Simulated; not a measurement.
Reaction (formal exchange of groups at the Si–S bond): `C[Si](F)(S)Cl` + `C=CCC(C)C` → `C=C[Si](C)(F)Cl` + `CC(C)CS`

Computed with an electronic-structure code on PBE0-D4/def2-TZVP structures; ΔE is electronic, products minus reactants. CBS: MP2 limit from def2 TZ/QZ plus the TZ coupled-cluster correction, frozen cores. DFT in def2-TZVPP. One conformer a species, not always the lowest.

```json
{"level": "B2PLYP", "ΔE (kcal/mol)": "16.3"}
{"level": "MP2/CBS(def2)", "ΔE (kcal/mol)": "17.3"}
```

(1) What does CCSD(T)/CBS give? (An estimate is asked.)

Largest T1 diagnostic among the species: 0.011.

Results:

(1) Computed: +16.5 kcal/mol. The listed levels differ from it by -0.2, 0.8 kcal/mol.

CCSD(T)/CBS has its own doubt, a few kJ/mol and more with outer-core shells, so smaller differences from it don't rank the levels.

Wall time of a run on species here: PBE0-D4/def2-TZVP vibrational analysis, 3.5 min. It ran on 4 threads (processor not recorded). Development build of the program.
